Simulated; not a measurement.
Problem. The mean radii <r> (bohr) of the occupied orbitals of an atom or ion are listed with their occupations. Method: scalar-relativistic Kohn-Sham, PBE, spin-unpolarised, spherical densities, finite nucleus; Fermi nuclear charge, rms radius of each element as measured or else 0.836 A^(1/3) + 0.57 fm; computed with a radial shooting solver on a logarithmic mesh with Libxc functionals.

orbital  occ.      <r>
1s          2  0.01554
2s          2  0.06539
2p          6  0.05968
3s          2   0.1687
3p          6   0.1711
3d         10   0.1551
4s          2   0.3701
4p          6   0.3954
4d         10   0.4143
4f         14   0.4290
5s          2   0.8095
5p          6   0.9205
5d         10    1.169
6s          2    1.977
6p          2    2.504
7p          1    6.380

Name the element and its charge.

Solution. Z = 84, polonium, charge +1: Po+ in [Hg] 6p2 7p1. The 1s radius gives Z: for a bare nucleus <r> = (2 gamma + 1)/(2Z) with gamma = sqrt(1 - (Z/c)^2), 0.01536 bohr for Z = 84, and screening makes it slightly larger (0.01554 here). The occupations add up to 83, and the charge is Z minus that.

The calculation behind this needed 0.16 s of wall time on one thread (processor not recorded).
